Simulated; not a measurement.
Isolated molecules relaxed with PBE0-D4/def2-TZVP; ΔE leaves out vibrations. CCSD(T)/CBS is the MP2 limit (def2-TZVPP, def2-QZVPP) plus CCSD(T) − MP2 in def2-TZVPP, frozen cores. This one scheme is used for every species. DFT in def2-TZVPP. B3LYP here is the variant with VWN-RPA as its local correlation; programs differ in this. HSE06 is defined as in plane-wave codes. Each species was taken in one conformer, which may not be the lowest.

Reaction (ligand exchange at the Si–C bond): `CS[SiH2]CF` + NH₃ → `CS[SiH2]N` + fluoromethane

| level | ΔE (kJ/mol) | difference from CCSD(T)/CBS |
| --- | --- | --- |
| revPBE-D4 | -63.2 | 9.2 |
| B97M-V | -71.5 | 0.9 |
| CAM-B3LYP-D4 | -74.5 | -2.1 |
| ωB97X-V | -70.7 | 1.7 |
| B2PLYP | -75.2 | -2.8 |
| PBE | -65.0 | 7.4 |
| revPBE | -64.7 | 7.7 |
| BLYP | -70.2 | 2.2 |
| r2SCAN | -71.4 | 1.0 |
| B3LYP | -74.0 | -1.6 |
| HSE06 | -70.0 | 2.4 |
| LC-ωPBE | -72.8 | -0.4 |
| HF/def2-TZVPP | -85.9 | -13.5 |
| SCS-MP2/def2-TZVPP | -77.2 | -4.8 |
| CCSD(T)/def2-TZVPP | -72.0 | 0.4 |
| MP2/def2-QZVPP | -77.0 | -4.6 |
| CCSD(T)/CBS | -72.4 | 0 |

Largest T1 diagnostic among the species: 0.011.

From BLYP to BHLYP (50 % exact exchange), in def2-TZVPP and without D4, ΔE moves by −9.2 kJ/mol. In def2-TZVPP, CCSD(T) changes the Hartree–Fock value by +13.9 kJ/mol (the triples alone add +1.9 kJ/mol) and MP2 changes it by +9.5 kJ/mol.

CCSD(T)/CBS has its own doubt, a few kJ/mol and more with outer-core shells, so smaller differences from it don't rank the levels.

Wall times of runs on species here (4 to 12 atoms): revPBE-D4/def2-TZVPP single point (4 runs), 0.55 to 2.5 s each; LC-wPBE/def2-TZVPP single point (3 runs), 0.75 to 3.1 s each; PBE0-D4/def2-TZVP relaxation (4 runs), 2.4 to 44 s each; PBE0-D4/def2-TZVP vibrational analysis (4 runs), 7.5 s to 3.2 min each. They ran on 2 to 4 threads of various AMD EPYC, Arm Neoverse and Intel Xeon processors (where recorded). Some hosts were shared, and the program was a development build.
